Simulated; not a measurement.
The numbers below are computed, except where a source is named.
Species: Es4+. Configuration: [Rn] 5f9.

Code: a radial shooting solver on a logarithmic mesh with Libxc functionals. Model: scalar-relativistic Kohn-Sham, exchange-only PBE, spin-polarised, spherical densities, point nucleus; open shells are filled with parallel spins first (spin-orbit coupling, left out, can overturn this in heavy ions).

Energy parts (eV):
total: -920338.28
kinetic: 1124635.44
electron-nucleus: -2364666.02
Hartree: 334189.69
exchange: -14497.39

Orbitals (lengths in bohr, moments of r in powers of bohr; <r^-3> diverges for s and p1/2; r(max) is where P^2 peaks):
orbital	occ.	eigenvalue (eV)	<r^2>	r(max)	<r^4>	<r^-3>
1s up	1	-139424.3	0.0002103	0.007034	1.300e-07	-
1s down	1	-139424.3	0.0002103	0.007034	1.300e-07	-
2s up	1	-26866.81	0.003113	0.04287	0.00001715	-
2s down	1	-26866.79	0.003113	0.04287	0.00001715	-
2p up	3	-21648.38	0.002917	0.03757	0.00001707	65430
2p down	3	-21648.36	0.002917	0.03757	0.00001707	65430
3s up	1	-6973.139	0.01999	0.1221	0.0006041	-
3s down	1	-6972.384	0.01999	0.1221	0.0006040	-
3p up	3	-5550.864	0.02219	0.1269	0.0007704	16340
3p down	3	-5550.057	0.02219	0.1269	0.0007703	16340
3d up	5	-4465.856	0.01861	0.1042	0.0006016	1685
3d down	5	-4465.220	0.01861	0.1042	0.0006015	1685
4s up	1	-1884.130	0.09082	0.2709	0.01176	-
4s down	1	-1883.642	0.09083	0.2709	0.01176	-
4p up	3	-1421.625	0.1086	0.2936	0.01710	4468
4p down	3	-1421.222	0.1086	0.2936	0.01709	4467
4d up	5	-1008.461	0.1175	0.2960	0.02105	426.0
4d down	5	-1008.004	0.1174	0.2961	0.02102	425.9
4f up	7	-588.0719	0.1117	0.2535	0.02166	98.01
4f down	7	-587.3380	0.1116	0.2536	0.02159	98.00
5s up	1	-467.8111	0.3724	0.5526	0.1933	-
5s down	1	-465.4075	0.3710	0.5519	0.1919	-
5p up	3	-320.2864	0.4807	0.6190	0.3278	1144
5p down	3	-317.2013	0.4786	0.6179	0.3252	1152
5d up	5	-179.4232	0.6463	0.6904	0.6238	91.80
5d down	5	-175.8399	0.6444	0.6886	0.6219	92.54
5f up	7	-50.3061	1.304	0.8351	3.183	11.86
5f down	2	-46.7913	1.355	0.8339	3.543	11.67
6s up	1	-102.7122	1.716	1.147	4.174	-
6s down	1	-99.5942	1.745	1.152	4.334	-
6p up	3	-66.1594	2.601	1.376	9.834	198.0
6p down	3	-63.9556	2.676	1.388	10.45	189.0
6d up	0	-34.6315	5.167	1.848	40.45	9.639
6d down	0	-33.5928	5.400	1.885	44.19	8.896
7s up	0	-33.7045	8.419	2.589	97.27	-
7s down	0	-33.1297	8.624	2.623	102.1	-

The highest occupied level is 5f down at -46.791 eV. Spin moment in Bohr magnetons: 5. For comparison, the ionisation energy in NIST's Atomic Spectra Database is 54 eV (theoretical). In exact Kohn-Sham theory the highest level is minus the ionisation energy, but local and semilocal functionals leave it too shallow, through self-interaction and a potential that decays too fast; potentials with the right tail come closer. The density falls to 0.001 e/bohr^3 at r = 3.21 bohr. Summed over all electrons, <r^2> = 45.16 bohr^2, which gives a Langevin (diamagnetic) susceptibility term of -35.8 x 10^-6 cm^3/mol.

Cost: the calculation behind this took 0.5 s of wall time on one thread of Arm Neoverse N1. The host was shared, so the time is rough.
